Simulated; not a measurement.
Calculated with an electronic-structure code (gas phase, PBE0-D4/def2-TZVP geometries, no zero-point term in ΔE). CBS: MP2 limit from def2 TZ/QZ plus the TZ coupled-cluster correction, frozen cores. This one scheme is used for every species, atoms too. For atomizations the MP2-based limit and the directly extrapolated one differ by several kJ/mol either way, and by 10 to 25 for some Ge, Se and Sn compounds, so smaller differences from it don't rank the levels. Functionals use def2-TZVPP. B3LYP here is the variant with VWN-RPA as its local correlation; programs differ in this. HSE06 is defined as in plane-wave codes. No spin–orbit coupling; open shells (•) take unrestricted orbitals. Spin–orbit coupling would lower the free atoms: a little for S, Si. Scalar relativity is left out up to krypton.

Reaction (atomization): `N1[SiH2][S][Zn][SiH2]1` → 5 H• + N• + S• + 2 Si• + Zn (atom)

```csv
level,ΔE (kJ/mol),difference from CCSD(T)/CBS
r2SCAN0-D4,2973.1,-27.4
BHLYP-D4,2920.0,-80.5
ωB97X-V,3039.6,39.1
r2SCAN,3005.4,4.9
PBE0,2953.3,-47.2
B3LYP,2914.2,-86.3
r2SCAN0,2963.5,-37.0
HSE06,2956.6,-43.9
BHLYP,2871.1,-129.4
LC-ωPBE,2983.9,-16.6
HF/def2-SVP,2070.3,-930.2
CCSD/def2-SVP,2669.8,-330.7
MP2/def2-TZVPP,2933.2,-67.3
CCSD/def2-TZVPP,2834.3,-166.2
SCS-MP2/def2-QZVPP,3007.7,7.2
HF/CBS(def2),2119.6,-880.9
CCSD(T)/CBS,3000.5,0
```

Largest T1 diagnostic among the species: 0.017.

From PBE to PBE0 (25 % exact exchange), in def2-TZVPP and without D4, ΔE moves by −20.9 kJ/mol: exact exchange takes away binding that semilocal exchange gives to molecules. The D4 term adds +55.9 kJ/mol with B3LYP and +29.1 kJ/mol with PBE0; it sums over pairs of atoms, weighted by their polarisabilities, and B3LYP, whose exchange is more repulsive, gets the larger term.

Wall-clock times of runs on species here (10 atoms): LC-wPBE/def2-TZVPP single point, 3.1 s; PBE0-D4/def2-TZVPP single point, 3.5 s; BHLYP-D4/def2-TZVPP single point, 3.9 s; wB97X-V/def2-TZVPP single point, 7.5 s; PBE0-D4/def2-TZVP relaxation, 47 s; PBE0-D4/def2-TZVP vibrational analysis, 2.2 min. They ran on 4 threads of Intel Xeon 6975P-C. The hosts were shared with other jobs. The program was a development build.
